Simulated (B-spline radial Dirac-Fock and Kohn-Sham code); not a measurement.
**Magnetic form factor of the 4d shell of Am⁵⁰⁺**

System: americium as Am⁵⁰⁺, configuration 1s2 2s2 2p6 3s2 3p6 3d10 4s2 4p6 4d9.

Method: Dirac-Fock densities. Computed with a radial finite-basis atomic code. ⟨j_K⟩ is the integral of the 4d radial density with the spherical Bessel function j_K(4πsr), s = sin θ/λ.

```tsv
s (Å⁻¹)	⟨j0⟩	⟨j2⟩	⟨j4⟩
0	1.0000	0.0000	0.0000
0.05	0.9981	0.0008	0.0000
0.1	0.9923	0.0031	0.0000
0.15	0.9828	0.0069	0.0000
0.2	0.9696	0.0121	0.0001
0.25	0.9528	0.0187	0.0001
0.3	0.9326	0.0266	0.0003
0.35	0.9093	0.0356	0.0005
0.4	0.8830	0.0457	0.0008
0.45	0.8540	0.0567	0.0013
0.5	0.8226	0.0684	0.0019
0.6	0.7537	0.0934	0.0037
0.7	0.6787	0.1193	0.0065
0.8	0.6002	0.1450	0.0105
0.9	0.5206	0.1691	0.0158
1	0.4423	0.1906	0.0223
1.1	0.3673	0.2085	0.0301
1.2	0.2973	0.2221	0.0389
1.4	0.1775	0.2355	0.0591
1.6	0.0887	0.2304	0.0804
```

Radial moments of the shell: ⟨r²⟩ = 0.1047, ⟨r⁴⟩ = 0.01605, ⟨r⁶⟩ = 0.003239 in powers of bohr.
